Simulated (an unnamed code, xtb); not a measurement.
One start relaxed at several levels (xtb for GFN2-xTB, else the unnamed code in def2-TZVP; the unnamed code runs unrestricted): Ga(Me)2 (intended: SMILES [CH3][Ga][CH3]), torsions set: C2-Ga1-C6-H7 = 90 deg, C6-Ga1-C2-H3 = 0 deg.

```xyz
9

Ga     0.3340     1.0687     0.0775
C     -0.6224     0.3209    -1.7121
H     -0.8808    -0.7361    -1.6194
H      0.0126     0.4446    -2.5899
H     -1.5409     0.8935    -1.8623
C      0.6308    -0.3076     1.7168
H      1.6039    -0.7935     1.6010
H     -0.1437    -1.0792     1.6982
H      0.6064     0.1886     2.6901
```
Charge 0, spin multiplicity 2.

Bonds are judged by distance (1.2 times the sum of covalent radii, 1.32 for bridging hydrogen, 1.5 where pieces are held stiffly; atoms across a flat four-ring of two O, N, S or halogen bridges, and doubly bridged s-block atoms, are not joined).

The multiplicity alone is fixed; the levels may sit in different spatial states.

```json
[
 {"level": "GFN2-xTB", "first stationary point": "minimum", "lowering from it (kcal/mol)": "0.0", "final structure": "same bonds", "point group": "C1", "C–Ga bonds (Å)": "2.159", "C–H bonds (Å)": "1.091 to 1.092", "lowest mode (cm⁻¹)": "35", "rough cost (core-s, shared machine)": "-"},
 {"level": "PBE", "first stationary point": "minimum", "lowering from it (kcal/mol)": "0.0", "final structure": "same bonds", "point group": "C1", "C–Ga bonds (Å)": "2.019", "C–H bonds (Å)": "1.096 to 1.102", "lowest mode (cm⁻¹)": "34", "rough cost (core-s, shared machine)": "300"},
 {"level": "PBE0", "first stationary point": "minimum", "lowering from it (kcal/mol)": "0.0", "final structure": "same bonds", "point group": "C1", "C–Ga bonds (Å)": "1.999", "C–H bonds (Å)": "1.089 to 1.095", "lowest mode (cm⁻¹)": "39", "rough cost (core-s, shared machine)": "600"}
]
```

GFN2-xTB: This xTB method has no spin polarisation; the multiplicity only sets the occupations.
PBE, PBE0: At the end point <S²> = 0.75.
